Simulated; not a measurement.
A set of 12 reactions (group exchange), with CCSD(T)/CBS values in kJ/mol:

| reaction | ΔE |
| --- | --- |
| `OCC[AsH2]` + `C[SiH2]O` → `O[SiH2]C[AsH2]` + `CCO` | -8.4 |
| `CC[SiH](O)[SiH3]` + `N[SiH2]CCl` → `N[SiH]([SiH3])CCl` + `CC[SiH2]O` | -1.0 |
| `[CH3][AlH][B](C)F` + GeH₄ → `[CH3][AlH][B](F)[GeH3]` + CH₄ | 16.9 |
| `[SH][SnH3]` + `C=C[O][AlH2]` → `C=C[O][AlH][SnH3]` + H₂S | 11.6 |
| `N[SiH2]C(=O)[SeH]` + `BOCO` → `OCOB[SeH]` + `N[SiH2]C=O` | -45.1 |
| `C[O][Sc]([OH])[OH]` + CH₄ → `[CH3][Sc]([OH])[OH]` + CH₃OH | 200.5 |
| `[SiH3][AlH][PH2]` + `FC[SiH3]` → `F[CH]([SiH3])[AlH][SiH3]` + PH₃ | 60.7 |
| `[NH2][SnH]([OH])[SiH2]F` + `C=CC` → `C=C(C)[SiH2]F` + `[NH2][SnH2][OH]` | 17.7 |
| `BB(C)[SiH2]F` + `N=CC=O` → `BB[SiH2]F` + `CC(=N)C=O` | 14.1 |
| `ClC1B[SiH2][SiH2]1` + SiH₄ → `[SiH3]C1B[SiH2][SiH2]1` + HCl | -89.5 |
| `OB(Br)O[SiH3]` + `CC` → `CCB(O)O[SiH3]` + HBr | 78.0 |
| `BB(C)F` + `F[SiH3]` → `BB(C)[SiH2]F` + H–F | 139.1 |

Calculated with an electronic-structure code (gas phase, PBE0-D4/def2-TZVP geometries, no zero-point term in ΔE). CBS: MP2 limit from def2 TZ/QZ plus the TZ coupled-cluster correction, frozen cores. This one scheme is used for every species. DFT in def2-TZVPP. B3LYP here is the variant with VWN-RPA as its local correlation; programs differ in this. def2 core potentials past Kr. For As, Br, Ge, Sc, Se, Sn outer-core shells are correlated without core-valence functions, which leaves a few kJ/mol of doubt a bond. Scalar relativity is left out up to krypton. Each species was taken in one conformer, which may not be the lowest.

**Question.** Give the mean, mean absolute and largest difference (level minus CCSD(T)/CBS, kJ/mol) for: PBE-D4, B3LYP-D4, ωB97M-V, B2PLYP, PBE, r2SCAN, PBE0, B3LYP, HF/def2-TZVPP, MP2/def2-TZVPP, CCSD/def2-TZVPP, SCS-MP2/def2-QZVPP, HF/CBS(def2), CCSD/CBS(def2). (An estimate is asked.)

**Answer.** The calculation gave: 
```csv
level,mean,mean absolute,largest
PBE-D4,0.9,5.5,-20.0
B3LYP-D4,3.1,3.9,11.5
ωB97M-V,0.7,2.9,7.2
B2PLYP,4.8,4.8,12.7
PBE,2.8,5.9,15.0
r2SCAN,3.1,3.6,11.8
PBE0,1.8,3.8,8.2
B3LYP,6.0,6.1,19.1
HF/def2-TZVPP,7.2,11.0,41.7
MP2/def2-TZVPP,1.6,3.7,7.4
CCSD/def2-TZVPP,0.4,2.5,9.7
SCS-MP2/def2-QZVPP,2.8,3.9,12.8
HF/CBS(def2),7.3,11.1,42.5
CCSD/CBS(def2),0.2,1.4,-4.8
```

The largest T1 diagnostic in the set is 0.016, for `C[O][Sc]([OH])[OH]` (customary mark 0.02).

CCSD(T)/CBS is a level of theory with its own doubt, and the functionals carry their triple-zeta basis error, so these figures describe this set and don't rank the functionals.

Wall-clock times of runs on species here (2 to 15 atoms): PBE-D4/def2-TZVPP single point (46 runs), 0.2 to 23 s each on 2 to 4 threads, plus one NVIDIA H100 GPU for 3 of the runs; B97M-V/def2-TZVPP single point (32 runs), 0.45 to 19 s each on 2 to 4 threads; MP2/def2-QZVPP single point (34 runs), 2.9 to 44 s each on 2 to 4 threads, plus one NVIDIA H100 GPU for 5 of the runs; PBE0-D4/def2-TZVP vibrational analysis (32 runs), 1.2 s to 3.8 min each on 2 to 4 threads, plus one NVIDIA H100 GPU for one of the runs. They ran on various AMD EPYC, Arm Neoverse and Intel Xeon processors (where recorded). Some hosts and some GPUs were shared, and the program was a development build.
